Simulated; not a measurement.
Isolated molecules relaxed with PBE0-D4/def2-TZVP; ΔE leaves out vibrations. CCSD(T)/CBS is the MP2 limit (def2-TZVPP, def2-QZVPP) plus CCSD(T) − MP2 in def2-TZVPP, frozen cores. This one scheme is used for every species. DFT in def2-TZVPP. B3LYP here is the variant with VWN-RPA as its local correlation; programs differ in this. One conformer a species, not always the lowest.

Reaction (cleavage of the B–B bond): `BB1BO1` + `N=CO` → `BN=CO` + `B1BO1`

`BB1BO1`:

Cartesian coordinates in Å:
```
B -0.923 0.897 0.781
B 0.137 -0.046 -0.014
B 0.823 -1.072 -1.016
O 1.487 -0.403 -0.033
H -1.562 0.473 1.700
H -1.177 2.002 0.398
H 1.214 -1.852 -1.817
```

`N=CO`:

Cartesian coordinates in Å:
```
N -0.145 -0.011 -1.027
C -0.053 0.226 0.205
O 0.404 -0.682 1.072
H -0.511 0.790 -1.530
H -0.315 1.151 0.724
H 0.619 -1.474 0.556
```

`BN=CO`:

Cartesian coordinates in Å:
```
B -1.130 0.657 0.829
N -0.049 0.036 0.281
C 0.947 -0.535 -0.180
O 1.204 -0.719 -1.487
H -1.086 1.838 1.031
H -2.107 0.012 1.087
H 1.742 -0.960 0.432
H 0.479 -0.329 -1.993
```

`B1BO1`:

Cartesian coordinates in Å:
```
B -0.582 0.391 -0.397
B 0.618 -0.516 0.037
O -0.089 0.308 0.890
H -1.480 1.045 -0.809
H 1.532 -1.229 0.278
```

Task: Is it downhill or uphill in electronic energy at CCSD(T)/CBS, and by how much? (Best estimate.)

Result: Computed: Downhill: ΔE = -1.06 eV.

Task: What do these levels give: LDA (SPW92), r2SCAN-D4, B3LYP-D4, B2PLYP, BLYP, RPA@PBE/def2-TZVPP? (Estimate.)

Result: The calculation gave: LDA (SPW92) -1.17, r2SCAN-D4 -1.06, B3LYP-D4 -1.12, B2PLYP -1.13, BLYP -1.11, RPA@PBE/def2-TZVPP -1.05 eV.

Largest T1 diagnostic among the species: 0.017.

Leaving LDA and LC-ωPBE aside and taking each functional with its dispersion term where it has one, the values, not all of them listed here, spread over 0.18 eV, from CAM-B3LYP-D4 to B97M-V. LDA lies −0.12 eV from PBE without D4. In def2-TZVPP, CCSD(T) changes the Hartree–Fock value by −0.04 eV (the triples alone add −0.02 eV) and MP2 changes it by −0.12 eV.

Wall-clock times of runs on species here (5 to 8 atoms): LC-wPBE/def2-TZVPP single point (4 runs), 0.85 to 3.3 s each; CAM-B3LYP-D4/def2-TZVPP single point (4 runs), 0.95 to 3.9 s each; r2SCAN-D4/def2-TZVPP single point (4 runs), 1.6 to 6.5 s each; PBE0-D4/def2-TZVP relaxation (4 runs), 4.3 to 36 s each; MP2/def2-QZVPP single point (2 runs), 11 to 22 s each; CCSD(T)/def2-QZVPP single point (2 runs), 28 s to 9.2 min each. They ran on 2 threads of various Arm Neoverse processors. The hosts were shared with other jobs. The program was a development build.
